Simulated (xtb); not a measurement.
xtb input:

```bash
xtb mol.xyz --gfn 1 --sp --chrg 0 --uhf 0
```
mol.xyz:
```
2

Cl    -0.00000000    -0.00000000    -1.45740920
Br     0.00000000     0.00000000     0.70788447
```

Predict the final energy.

-8.11741 Eh (GFN1-xTB).
